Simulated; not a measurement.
Two members of one family (Tin-oxo drums), computed with an electronic-structure code in the gas phase; def2 core potentials for Sn, no spin–orbit coupling. Binding counts from free atoms in the multiplicity of their measured ground term, without zero-point energy. Sets without diffuse functions give affinities that are too small. A dash marks a value that wasn't run or was left out as unsound. The structures are stationary points that may keep the symmetry of their start. Remarks come from the PBE and PBE0 runs and from stability tests at other levels; not every state was tested. A HOMO above zero means that the electron is unbound at that level and held by the basis, or that self-interaction error raises the level; the energy of removing that electron tells which.

First: [RSn(O)(O2CR')]6, R = H, R' = Me (singlet, charge 0, PBE-D4/def2-SVP geometry).

Cartesian coordinates in Å:
```
Sn 0.934 -1.747 1.587
O 2.078 -0.357 0.455
Sn 1.863 1.728 0.097
O -0.209 2.106 0.394
Sn -1.711 1.106 1.517
O -1.015 -0.897 1.685
O 0.209 -2.106 -0.393
Sn 1.712 -1.105 -1.517
O 1.015 0.899 -1.684
Sn -0.933 1.747 -1.587
O -2.078 0.358 -0.454
Sn -1.863 -1.728 -0.096
O 2.551 -3.181 1.174
O 2.999 -2.821 -1.027
C 3.166 -3.418 0.085
C 4.226 -4.497 0.126
O -0.025 -3.632 2.198
O -1.914 -3.675 0.930
C -1.105 -4.163 1.784
C -1.486 -5.494 2.392
O 3.832 1.609 -0.881
O 3.682 -0.309 -2.095
C 4.280 0.742 -1.699
C 5.649 1.007 -2.285
O 1.915 3.675 -0.930
O 0.025 3.632 -2.198
C 1.106 4.162 -1.786
C 1.488 5.493 -2.396
O -3.000 2.822 1.028
O -2.551 3.181 -1.174
C -3.167 3.418 -0.085
C -4.228 4.495 -0.125
O -3.681 0.310 2.096
O -3.832 -1.609 0.882
C -4.279 -0.742 1.700
C -5.648 -1.006 2.287
H 1.508 -1.423 3.175
H 3.977 -5.256 0.888
H 4.350 -4.955 -0.872
H 5.191 -4.027 0.409
H -2.159 -5.306 3.255
H -2.041 -6.108 1.660
H -0.590 -6.024 2.762
H 2.525 2.378 1.544
H 6.138 0.060 -2.573
H 5.523 1.623 -3.200
H 6.270 1.580 -1.573
H 2.154 5.301 -3.263
H 0.591 6.026 -2.760
H 2.050 6.104 -1.667
H -1.386 1.692 3.100
H -3.980 5.256 -0.888
H -5.192 4.025 -0.410
H -4.352 4.954 0.873
H -6.143 -0.057 2.563
H -6.267 -1.589 1.580
H -5.522 -1.610 3.209
H 1.386 -1.692 -3.099
H -1.508 1.423 -3.174
H -2.525 -2.377 -1.543
```

| level | HOMO (eV) | LUMO (eV) | gap (eV) | vertical EA (eV) | binding per atom (eV) |
| --- | --- | --- | --- | --- | --- |
| PBE-D4/def2-SVP | -6.28 | -2.14 | 4.15 | 0.56 | 4.54 |
| PBE-D4/def2-TZVP | -6.41 | -2.27 | 4.14 | – | 4.48 |
| r2SCAN-D4/def2-SVP | -6.73 | -2.00 | 4.73 | – | 4.40 |
| PBE0-D4/def2-SVP | -7.92 | -1.35 | 6.58 | 0.28 | 4.37 |
| PBE0-D4/def2-TZVP | -7.92 | -1.43 | 6.49 | – | 4.32 |

Remarks: HOMO above zero (-1 doublet).

Second: [RSn(O)(O2CR')]6, R = Et, R' = Me (singlet, charge 0, PBE-D4/def2-SVP geometry).

Cartesian coordinates in Å:
```
Sn -0.859 2.344 -0.553
O 0.398 1.835 1.102
Sn 2.122 0.582 1.244
O 1.989 -0.799 -0.377
Sn 0.977 -0.704 -2.265
O -0.575 0.738 -1.940
O -1.989 0.799 0.377
Sn -0.977 0.704 2.265
O 0.575 -0.738 1.940
Sn 0.859 -2.344 0.553
O -0.398 -1.835 -1.102
Sn -2.121 -0.583 -1.244
C 0.212 4.037 -1.382
C 1.253 3.728 -2.446
O -1.862 3.789 0.813
O -1.952 2.646 2.773
C -2.149 3.670 2.046
C -2.755 4.882 2.725
O -2.672 2.844 -1.747
O -3.628 0.810 -2.087
C -3.587 2.078 -2.187
C -4.727 2.733 -2.940
C 3.601 1.980 0.488
C 4.872 2.061 1.327
O 2.321 1.344 3.321
O 0.178 1.288 4.078
C 1.426 1.486 4.216
C 1.906 1.899 5.592
O 3.628 -0.810 2.087
O 2.673 -2.845 1.747
C 3.586 -2.079 2.188
C 4.728 -2.734 2.939
C 2.463 0.321 -3.464
C 3.891 -0.124 -3.167
O 1.952 -2.646 -2.773
O 1.862 -3.789 -0.813
C 2.149 -3.670 -2.046
C 2.755 -4.881 -2.726
O -0.179 -1.288 -4.078
O -2.321 -1.345 -3.321
C -1.426 -1.486 -4.216
C -1.906 -1.899 -5.592
C -2.464 -0.321 3.464
C -3.890 0.124 3.167
C -0.212 -4.037 1.382
C -1.253 -3.728 2.446
C -3.600 -1.980 -0.488
C -4.872 -2.060 -1.326
H -0.609 4.676 -1.763
H 0.644 4.536 -0.492
H 1.696 4.663 -2.854
H 2.093 3.128 -2.041
H 0.822 3.170 -3.300
H -3.289 5.514 1.994
H -3.424 4.571 3.549
H -1.932 5.481 3.167
H -4.510 2.673 -4.026
H -5.671 2.186 -2.757
H -4.824 3.797 -2.659
H 3.801 1.657 -0.555
H 3.056 2.945 0.451
H 5.578 2.809 0.908
H 4.646 2.353 2.371
H 5.395 1.086 1.369
H 1.091 2.378 6.164
H 2.229 0.987 6.137
H 2.784 2.567 5.512
H 4.517 -2.663 4.026
H 4.818 -3.800 2.666
H 5.673 -2.193 2.748
H 2.151 0.094 -4.503
H 2.305 1.402 -3.290
H 4.618 0.439 -3.790
H 4.163 0.035 -2.103
H 4.027 -1.203 -3.379
H 3.288 -5.515 -1.994
H 1.932 -5.480 -3.168
H 3.425 -4.572 -3.548
H -1.093 -2.380 -6.164
H -2.785 -2.564 -5.512
H -2.225 -0.987 -6.138
H -2.304 -1.401 3.292
H -2.151 -0.092 4.503
H -4.618 -0.439 3.790
H -4.028 1.204 3.377
H -4.163 -0.036 2.103
H -0.645 -4.535 0.491
H 0.609 -4.676 1.763
H -1.697 -4.663 2.853
H -0.822 -3.170 3.300
H -2.093 -3.128 2.041
H -3.055 -2.946 -0.452
H -3.800 -1.658 0.555
H -5.579 -2.810 -0.907
H -5.395 -1.085 -1.366
H -4.647 -2.351 -2.371
```

Question: What does the change do? Estimate second minus first.

Answer: 
| level | Δ HOMO (eV) | Δ LUMO (eV) | Δ gap (eV) | Δ vertical EA (eV) | Δ binding per atom (eV) |
| --- | --- | --- | --- | --- | --- |
| PBE-D4/def2-SVP | 0.54 | 0.23 | -0.32 | -0.08 | -0.04 |
| PBE-D4/def2-TZVP | 0.61 | 0.21 | -0.40 | – | -0.03 |
| r2SCAN-D4/def2-SVP | 0.69 | 0.22 | -0.47 | – | -0.02 |
| PBE0-D4/def2-SVP | 0.90 | 0.19 | -0.71 | -0.06 | 0.01 |
| PBE0-D4/def2-TZVP | 0.91 | 0.18 | -0.73 | – | 0.01 |

Remarks: HOMO above zero (-1 doublet).

Wall times with 60 to 96 atoms in the input: PBE-D4/def2-SVP single point (4 runs), 4.5 to 7 s each; r2SCAN-D4/def2-SVP single point (2 runs), 6.5 to 7 s each; PBE-D4/def2-TZVP single point (2 runs), 8.6 to 10 s each; PBE0-D4/def2-TZVP single point (2 runs), 17 s each; PBE0-D4/def2-SVP single point (8 runs), 7 to 48 s each; PBE-D4/def2-SVP relaxation (2 runs), 25 to 45 s each. They ran on one NVIDIA H100 GPU, with 4 to 11 threads of AMD EPYC 7R13. Launch command of the longest: `dft run in.yaml --threads 11 --pin off --events-out ev --progress --plain --max-ram 110592MiB --backend cuda --devices 0, --max-vram 75GiB`. This isn't a like-for-like benchmark. The hosts and some GPUs were shared, so the times are rough. The program was a development build.
